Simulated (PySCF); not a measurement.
Steps of a relaxation of Er(NC)3

Er(NC)3 (singlet in the valence; each metal's 4f electrons, 11 of them, lie in its core potential, out of spins and levels). PySCF 2.14.0, RKS TPSS, Er lcecp-1-SVP with ECP57, N def2-SVP, C def2-SVP; non-relativistic Hamiltonian with scalar-relativistic core potentials where named; density fitting; no spin-orbit coupling. Origin of the start: template. Columns: position (Å) and force (eV/Å). Energies are counted from the last step; some of the 5 steps are shown. Forces carry noise of the integration grid, about 0.01 to 0.03 eV/Å.

Run from Python with OMP_NUM_THREADS=2. Where DIIS fails, smearing, a level shift and second-order steps follow.
It took 29 s on 2 threads of Arm Neoverse V2 (shared host), from the converged density of the start.

```xyz
7
step 0  E = 0.368 eV
Er    0.0000    0.0000    0.0000    -0.01    0.00    0.00
N     2.3087    0.0000    0.0000    -3.34    0.00    0.00
C     3.4887    0.0000    0.0000     1.74    0.00    0.00
N    -1.1544    1.9994    0.0000     1.67   -2.89    0.00
C    -1.7444    3.0213    0.0000    -0.87    1.51    0.00
N    -1.1543   -1.9994    0.0000     1.67    2.89    0.00
C    -1.7443   -3.0213    0.0000    -0.87   -1.51    0.00
```

```xyz
7
step 1  E = 0.138 eV
Er    0.0000    0.0000    0.0000     0.00    0.00    0.00
N     2.2446    0.0000    0.0000     0.93    0.00    0.00
C     3.4611    0.0000    0.0000    -1.82    0.00    0.00
N    -1.1223    1.9439    0.0000    -0.46    0.81    0.00
C    -1.7306    2.9974    0.0000     0.91   -1.58    0.00
N    -1.1223   -1.9439    0.0000    -0.46   -0.81    0.00
C    -1.7305   -2.9974    0.0000     0.91    1.58    0.00
```

```xyz
7
step 3  E = 0.000 eV
Er    0.0000    0.0000    0.0000     0.00    0.00    0.00
N     2.1825    0.0000    0.0000    -0.02    0.00    0.00
C     3.3794    0.0000    0.0000     0.04    0.00    0.00
N    -1.0913    1.8901    0.0000     0.01   -0.02    0.00
C    -1.6897    2.9266    0.0000    -0.02    0.04    0.00
N    -1.0913   -1.8901    0.0000     0.01    0.02    0.00
C    -1.6897   -2.9266    0.0000    -0.02   -0.04    0.00
```

Q: Where does the relaxation end?

A: It converges at step 4 in D3h:
```xyz
7
step 4  E = 0
Er    0.0000    0.0000    0.0000
N     2.1838    0.0000    0.0000
C     3.3811    0.0000    0.0000
N    -1.0919    1.8912    0.0000
C    -1.6905    2.9281    0.0000
N    -1.0919   -1.8912    0.0000
C    -1.6905   -2.9281    0.0000
```

Q: How did the contacts change?

A: 
| contact | start (Å) | end (Å) |
| --- | --- | --- |
| Er1–N2 (NC) | 2.309 | 2.184 |
| Er1–N4 (NC) | 2.309 | 2.184 |
| Er1–N6 (NC) | 2.309 | 2.184 |


No frequency check is given that shows the relaxed geometry to be a minimum. An lcecp potential fixes the number of 4f electrons, so in runs with it no electron can move into or out of that shell.
